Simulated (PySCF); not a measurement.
An unknown is described by computed data only.

Formula: C3H10N2Si2.

| Property | Result |
| --- | --- |
| UV, strongest line | among the 10 lowest singlet transitions: S8 at 7.14 eV (174 nm, f = 0.109) [TDDFT PBE0/def2-SVPD] |
| Dipole | 3.02 D [PBE0/def2-SVPD] |
| 13C NMR | chemical shifts (computed TMS as zero) by class: 185.4 (1 C), 38.8 (1 C), 10.8 (1 C) ppm [GIAO CAM-B3LYP/pcSseg-1] |
| Triplet | lowest triplet excitation (Tamm–Dancoff): 4.45 eV [TDA PBE0/def2-SVPD] |
| Rotational structure | rotational constants A, B, C: 3.321, 1.213, 0.947 GHz [PBE0-D3(BJ)/def2-SVP] |
| 1H NMR | chemical shifts (computed TMS as zero) by class: 9.63 (1 H), 7.45 (1 H), 4.86 (1 H), 4.76 (1 H), 4.66 (1 H), 4.55 (1 H), 1.64 (1 H), 1.11 (1 H), 1.11 (1 H), -0.27 (1 H) ppm [GIAO CAM-B3LYP/pcSseg-1] |
| NMR, other nuclei | isotropic shieldings of nuclei other than C and H, by class: -93 (1 N), 257 (1 N), 363 (1 Si), 366 (1 Si) ppm [GIAO CAM-B3LYP/pcSseg-1] |

Gas-phase values; electronic properties from PySCF, density fitting. Levels stand in brackets. Geometry: PBE0-D3(BJ)/def2-SVP, one conformer, isolated molecule. Each NMR value is the plain mean over a class of atoms that symmetry, rotation or inversion makes alike.

Q: Give a SMILES that accounts for the data.

A: Numbering: `[H]/[N:1]=[CH:2]\[C@H:3]1[CH2:4][SiH2:5][NH:6][SiH2:7]1`. Its formula, C3H10N2Si2, gives 2 degrees of unsaturation: 1 ring and 1 π bond in the structure found. 3 carbons fall into 3 classes; from least to most shielded: imine carbon [C2] (185.4 ppm), ring sp3 carbon bound to silicon [C3] (38.8 ppm), ring sp3 carbon bound to silicon [C4] (10.8 ppm). Hydrogen classes from least to most shielded: 1 H on an imine nitrogen, N1 (9.63 ppm), 1 H on an imine carbon, C2 (7.45 ppm), 1 H on an SiH2 silicon, Si5 (4.86 ppm), 1 H on an SiH2 silicon, Si5 (4.76 ppm), 1 H on an SiH2 silicon, Si7 (4.66 ppm), 1 H on an SiH2 silicon, Si7 (4.55 ppm), 1 H on an sp3 carbon bound to silicon, C3 (1.64 ppm), 1 H on an sp3 carbon bound to silicon, C4 (1.11 ppm), 1 H on an sp3 carbon bound to silicon, C4 (1.11 ppm), 1 H on a nitrogen bridging silicon atoms, N6 (-0.27 ppm). The other shieldings belong to: -93 ppm, imine nitrogen [N1]; 257 ppm, nitrogen bridging silicon atoms [N6]; 363 ppm, SiH2 silicon [Si5]; 366 ppm, SiH2 silicon [Si7]. The optimised geometry has point group C1 and is an asymmetric top. Structure: `[H]/N=C\[C@H]1C[SiH2]N[SiH2]1`. Computed isomers that give other values at the same levels: `C=C(C)[SiH]1N[SiH2]N1` (rotational constant A: 3.821 GHz; this holds for the one conformer computed). The assignments are read from this structure; whether some other isomer fits the data as well wasn't checked. The mirror image fits equally.

Wall time of the runs with 17 atoms in the input: CAM-B3LYP/pcSseg-1 NMR shielding, 26 s; PBE0-D3(BJ)/def2-SVP geometry optimisation (2 runs), 79 to 94 s each; TDDFT PBE0/def2-SVPD, 3.7 min. They ran on one thread of Arm Neoverse V1 or Arm Neoverse V2. This isn't a like-for-like benchmark. The hosts were shared with other jobs, which can slow a run.
